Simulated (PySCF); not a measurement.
Intended: H$_{3}$O$_{4}$P, charge -1, doublet, geometry from GFN2-xTB (a state made from the parent by changing its charge; the spin is typed, not shown lowest) (in this run its highest filled SCF level lies above zero, so its values depend strongly on the basis, on diffuse functions most of all), SVWN5/6-31G** (PySCF).

PySCF was given this input:
```python
from pyscf import gto, scf, dft

mol = gto.Mole()
mol.atom = '''
    O     0.65738853    0.78994277    1.57170001
    P     0.05538012   -0.13965985    0.15998664
    O     1.30239840   -0.33548730   -0.63760686
    O    -1.18992861   -1.28382886   -0.80885675
    O    -0.81182172    1.16052664   -0.36088528
    H     1.59934532    0.73366670    1.43279398
    H    -0.64615389   -2.04297136   -1.00115575
    H    -1.44818583    0.75497630   -0.94624700
'''
mol.basis = '6-31g**'
mol.charge = -1
mol.verbose = 4
mol.build()

mf = dft.UKS(mol)
mf.xc = 'lda,vwn'
mf.kernel()
```

It wrote (shortened):

```
Traceback (most recent call last):
  File "input.py", line 17, in <module>
  File "site-packages/pyscf/gto/mole.py", line 2604, in build
  File "site-packages/pyscf/gto/mole.py", line 2392, in nelec
RuntimeError: Electron number 51 and spin 0 are not consistent
Note mol.spin = 2S = Nalpha - Nbeta, not 2S+1
```

Question: What went wrong, and how is it mended?

Answer: spin was left out for an open shell. The program stops before any SCF cycle: `RuntimeError: Electron number 51 and spin 0 are not consistent`. Mend: spin=1.
```diff
 mol.charge = -1
+mol.spin = 1
 mol.build()
```
The mended run converges to -640.67964 Eh.
